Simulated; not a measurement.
`C[SiH2]CF` + H₂ → `FC[SiH3]` + CH₄ at 298.15 K and 1 bar (hydrogenolysis of the Si–C bond).

Computed with an electronic-structure code on PBE0-D4/def2-TZVP structures; ΔE is electronic, products minus reactants. CCSD(T)/CBS is the MP2 limit (def2-TZVPP, def2-QZVPP) plus CCSD(T) − MP2 in def2-TZVPP, frozen cores. This one scheme is used for every species. Each species was taken in one conformer, which may not be the lowest.

```csv
species,CCSD(T)/CBS energy (Eh),H − E (kJ/mol),S (J/(mol·K))
`C[SiH2]CF`,-469.18360,238.0,326.1
H₂,-1.17544,35.1,130.4
`FC[SiH3]`,-429.90570,157.3,287.8
CH₄,-40.46206,127.4,186.2
```

H − E and S are ideal-gas, rigid-rotor, harmonic terms from PBE0-D4/def2-TZVP, for one conformer and one mirror image of each species. For small species the MP2-based limit differs from directly extrapolated CCSD(T) by up to some mEh (0.8 for H₂); such offsets cancel only in part. 1 Eh = 2625.50 kJ/mol, R = 8.31446 J/(mol·K).

By hand: ΔE, ΔH, ΔS and ΔG.

ΔE = (-429.90570) + (-40.46206) − (-469.18360) − (-1.17544) = -0.00872 Eh = -22.9 kJ/mol. Δ(H − E) = 157.3 + 127.4 − 238.0 − 35.1 = 11.6, so ΔH = -11.3 kJ/mol. ΔS = 287.8 + 186.2 − 326.1 − 130.4 = 17.5 J/(mol·K). ΔG = -11.3 − 298.15 × (17.5)/1000 = -16.5 kJ/mol.

By hand: the equilibrium constant, and the temperature at which ΔG would vanish if ΔH and ΔS stayed fixed.

log₁₀ K = −ΔG/(RT ln 10) = 2.9. ΔH and −TΔS have one sign here, so there is no such temperature.

TΔS isn't small against ΔH here. A doubt of 5 kJ/mol in ΔE shifts log₁₀ K by 0.9 here. Other conformers and mirror images would add mixing entropy, several J/(mol·K) or more a flexible species. These are equilibria of isolated gas molecules and say nothing of rates. Largest T1 diagnostic: 0.011 (customary marks: 0.02 for closed shells, 0.045 for open ones).

Wall-clock times of runs on species here (2 to 11 atoms): PBE0-D4/def2-TZVPP single point (4 runs), 0.05 to 3.8 s each; CCSD(T)/def2-QZVPP single point (2 runs), 0.15 to 4.8 s each; PBE0-D4/def2-TZVP relaxation (4 runs), 0.15 to 26 s each; CCSD(T)/def2-TZVPP single point (4 runs), 0.1 s to 8.8 min each; MP2/def2-QZVPP single point (2 runs), 10 to 37 s each; PBE0-D4/def2-TZVP vibrational analysis (4 runs), 0.15 s to 3.1 min each. They ran on 2 threads of Arm Neoverse V1 or Arm Neoverse V2 (where recorded). Some hosts were shared with other jobs. The program was a development build.
